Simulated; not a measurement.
`N[SiH2]CS[SiH3]` + `N[Si](O)(O)O` → `N[SiH2]O[Si](N)(O)O` + `CS[SiH3]`  (ligand exchange at the Si–C bond)

Calculated with an electronic-structure code (gas phase, PBE0-D4/def2-TZVP geometries, no zero-point term in ΔE). CCSD(T)/CBS is the MP2 limit (def2-TZVPP, def2-QZVPP) plus CCSD(T) − MP2 in def2-TZVPP, frozen cores. Functionals use def2-TZVPP. B3LYP here is the variant with VWN-RPA as its local correlation; programs differ in this. One conformer a species, not always the lowest.

| level | ΔE (kJ/mol) | difference from CCSD(T)/CBS |
| --- | --- | --- |
| r2SCAN-D4 | -129.6 | -2.1 |
| B3LYP-D4 | -132.1 | -4.6 |
| ωB97M-V | -129.1 | -1.6 |
| PBE | -118.3 | 9.2 |
| r2SCAN | -129.1 | -1.6 |
| HF/def2-TZVPP | -141.1 | -13.6 |
| SCS-MP2/def2-TZVPP | -130.6 | -3.1 |
| HF/def2-QZVPP | -142.5 | -15.0 |
| MP2/def2-QZVPP | -127.1 | 0.4 |
| CCSD/CBS(def2) | -128.7 | -1.2 |
| CCSD(T)/CBS | -127.5 | 0 |

Largest T1 diagnostic among the species: 0.011.

In def2-TZVPP, CCSD(T) changes the Hartree–Fock value by +12.0 kJ/mol (the triples alone add +1.2 kJ/mol) and MP2 changes it by +13.6 kJ/mol. From PBE to PBE0 (25 % exact exchange), in def2-TZVPP and without D4, ΔE moves by −3.3 kJ/mol.

CCSD(T)/CBS has its own doubt, a few kJ/mol and more with outer-core shells, so smaller differences from it don't rank the levels.

Wall times of runs on species here (9 to 15 atoms): PBE0-D4/def2-TZVPP single point (4 runs), 0.95 to 4.5 s each on 2 to 4 threads, plus one NVIDIA H100 GPU for 2 of the runs; PBE0-D4/def2-TZVP vibrational analysis (2 runs), 39 to 44 s each on 4 threads. They ran on various AMD EPYC and Arm Neoverse processors. The hosts and some GPUs were shared with other jobs. The program was a development build.
